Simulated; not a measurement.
Species: Db III. Configuration: [Rn] 5f14 6d2 7s0.5 7p0.5 (fractional occupations, a model configuration).

All-electron calculation, non-relativistic Kohn-Sham, PBEsol, spin-polarised, spherical densities, point nucleus; open shells are filled with parallel spins first (spin-orbit coupling, left out, can overturn this in heavy ions); relativity is left out, which matters for an element this heavy. Program: a radial shooting solver on a logarithmic mesh with Libxc functionals.

Energy parts (Ry):
| part | energy |
|---|---|
| total | -70247.2224 |
| kinetic | 70233.8731 |
| electron-nucleus | -166557.4277 |
| Hartree | 27145.9837 |
| exchange-correlation | -1069.6515 |

Orbitals (lengths in bohr, moments of r in powers of bohr; r(max) is where P^2 peaks; r(90%) holds 90 % of the orbital's charge):
\begin{tabular}{lrrrrrr}
orbital & occ. & eigenvalue (Ry) & <1/r> & r(max) & <r^4> & r(90%) \\ \hline
1s up & 1 & -9714.648 & 104.4 & 0.009560 & 1.924e-07 & 0.0256 \\
1s down & 1 & -9714.647 & 104.4 & 0.009560 & 1.924e-07 & 0.0256 \\
2s up & 1 & -1731.654 & 24.90 & 0.05154 & 0.00002945 & 0.0917 \\
2s down & 1 & -1731.650 & 24.90 & 0.05154 & 0.00002945 & 0.0917 \\
2p up & 3 & -1683.012 & 24.96 & 0.03981 & 0.00001811 & 0.0812 \\
2p down & 3 & -1683.009 & 24.96 & 0.03981 & 0.00001811 & 0.0812 \\
3s up & 1 & -456.5004 & 9.923 & 0.1382 & 0.0009089 & 0.215 \\
3s down & 1 & -456.4988 & 9.923 & 0.1382 & 0.0009089 & 0.215 \\
3p up & 3 & -431.9606 & 9.897 & 0.1291 & 0.0007776 & 0.207 \\
3p down & 3 & -431.9590 & 9.897 & 0.1291 & 0.0007776 & 0.207 \\
3d up & 5 & -386.0496 & 9.865 & 0.1000 & 0.0004823 & 0.185 \\
3d down & 5 & -386.0470 & 9.865 & 0.1000 & 0.0004823 & 0.185 \\
4s up & 1 & -124.1497 & 4.614 & 0.2962 & 0.01596 & 0.437 \\
4s down & 1 & -124.1468 & 4.614 & 0.2962 & 0.01596 & 0.437 \\
4p up & 3 & -112.2818 & 4.547 & 0.2918 & 0.01595 & 0.438 \\
4p down & 3 & -112.2787 & 4.547 & 0.2918 & 0.01595 & 0.438 \\
4d up & 5 & -89.99672 & 4.416 & 0.2778 & 0.01545 & 0.436 \\
4d down & 5 & -89.99311 & 4.416 & 0.2778 & 0.01545 & 0.436 \\
4f up & 7 & -58.68936 & 4.224 & 0.2297 & 0.01320 & 0.421 \\
4f down & 7 & -58.68604 & 4.224 & 0.2297 & 0.01319 & 0.421 \\
5s up & 1 & -28.95415 & 2.231 & 0.5883 & 0.2456 & 0.862 \\
5s down & 1 & -28.94787 & 2.231 & 0.5883 & 0.2456 & 0.862 \\
5p up & 3 & -23.96215 & 2.145 & 0.5999 & 0.2837 & 0.895 \\
5p down & 3 & -23.95588 & 2.145 & 0.6000 & 0.2835 & 0.895 \\
5d up & 5 & -14.99807 & 1.954 & 0.6266 & 0.4065 & 0.982 \\
5d down & 5 & -14.99091 & 1.954 & 0.6267 & 0.4055 & 0.982 \\
6s up & 1 & -5.17879 & 0.9468 & 1.243 & 6.143 & 1.93 \\
6s down & 1 & -5.10712 & 0.9531 & 1.239 & 5.987 & 1.92 \\
5f up & 7 & -4.01561 & 1.539 & 0.6979 & 1.303 & 1.30 \\
5f down & 7 & -3.99796 & 1.544 & 0.6976 & 1.266 & 1.30 \\
6p up & 3 & -3.72679 & 0.8482 & 1.345 & 9.636 & 2.17 \\
6p down & 3 & -3.63903 & 0.8558 & 1.339 & 9.319 & 2.15 \\
6d up & 2 & -1.61756 & 0.6125 & 1.708 & 38.51 & 3.08 \\
6d down & 0 & -1.49284 & 0.6209 & 1.687 & 37.01 & 3.05 \\
7s up & 0.5 & -1.28920 & 0.3832 & 2.974 & 195.6 & 4.60 \\
7p up & 0.5 & -0.96740 & 0.3296 & 3.436 & 361.1 & 5.38 \\
\end{tabular}

The highest occupied level is 7p up at -13.162 eV. The configuration is held as typed, so some empty levels lie below it. Summed over all electrons, <r^2> = 66.94 bohr^2, which gives a Langevin (diamagnetic) susceptibility term of -53 x 10^-6 cm^3/mol.

Timing: the calculation behind this needed 0.33 s on one thread (processor not recorded).
